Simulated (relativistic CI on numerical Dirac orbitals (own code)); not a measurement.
**Bk⁹⁴⁺: computed level list**

Calculated at this level of theory: Dirac-Coulomb-Breit CI, KLI orbitals optimised for each configuration, QED by a radiative potential, unscaled Slater integrals (own radial code, finite nucleus).

CI space (outside the closed core 1s2): 2s, 2p, 3s, 3p, 3d, 4s, 4p, 4d, 4f, 5s, 5p, 5d, 5f, 5g, 6s, 6p, 6d. Levels of other configurations are missing.

The lowest level is 2s 2S_1/2, with 100 % of that term; Hund's rules for 2s give 2S with J = 1/2, in agreement.

```tsv
No.	Configuration	Term	J	E (Ry)	%	Lifetime (s)	jj configuration (%)
1	2s	2S	1/2	0.00	100		2s (100)
2	2p	2P°	1/2	22.82	100	5.30e-11	2p1/2 (100)
3	2p	2P°	3/2	422.62	100	6.27e-15	2p3/2 (100)
4	3s	2S	1/2	1581.07	100	7.62e-16	3s (100)
5	3p	2P°	1/2	1586.85	100	3.61e-16	3p1/2 (100)
6	3p	2P°	3/2	1706.46	100	7.73e-16	3p3/2 (100)
7	3d	2D	3/2	1707.18	100	1.59e-16	3d3/2 (100)
8	3d	2D	5/2	1736.44	100	1.91e-16	3d5/2 (100)
9	4s	2S	1/2	2113.89	100	1.18e-15	4s (100)
10	4p	2P°	1/2	2116.15	100	6.36e-16	4p1/2 (100)
11	4p	2P°	3/2	2165.92	100	1.20e-15	4p3/2 (100)
12	4d	2D	3/2	2166.25	100	3.61e-16	4d3/2 (100)
13	4f	2F°	5/2	2178.70	100	8.10e-16	4f5/2 (100)
14	4d	2D	5/2	2178.72	100	4.39e-16	4d5/2 (100)
15	4f	2F°	7/2	2184.59	100	8.61e-16	4f7/2 (100)
16	5s	2S	1/2	2352.59	100	1.94e-15	5s (100)
17	5p	2P°	1/2	2353.70	100	1.11e-15	5p1/2 (100)
18	5p	2P°	3/2	2378.84	100	1.96e-15	5p3/2 (100)
19	5d	2D	3/2	2379.01	100	6.87e-16	5d3/2 (100)
20	5f	2F°	5/2	2385.39	100	1.54e-15	5f5/2 (100)
21	5d	2D	5/2	2385.40	100	8.41e-16	5d5/2 (100)
22	5g	2G	7/2	2388.42	100	2.75e-15	5g7/2 (100)
23	5f	2F°	7/2	2388.42	100	1.64e-15	5f7/2 (100)
24	5g	2G	9/2	2390.20	100	2.82e-15	5g9/2 (100)
25	6s	2S	1/2	2479.15	100	3.09e-15	6s (100)
26	6p	2P°	1/2	2479.77	100	1.81e-15	6p1/2 (100)
27	6p	2P°	3/2	2494.15	100	3.11e-15	6p3/2 (100)
28	6d	2D	3/2	2494.25	100	1.18e-15	6d3/2 (100)
29	6d	2D	5/2	2497.95	100	1.44e-15	6d5/2 (100)
```

Energies count from the lowest computed level; ° marks odd parity; lifetimes are radiative, by E1, M1, E2, M2 decay to levels of this space only. Filled j subshells are mostly left out of the jj labels.

The mean weight of the leading LS term, summed over parents, in these 29 levels is 100 %, and that of the leading jj configuration (from the same eigenvectors) 100 %.

At this charge energies of transitions that change n are usually good to better than 1 %, and those within a shell (Δn = 0) to a few per cent.

Run time: the run behind this took 1.4 s (wall time) on one thread (processor not recorded).
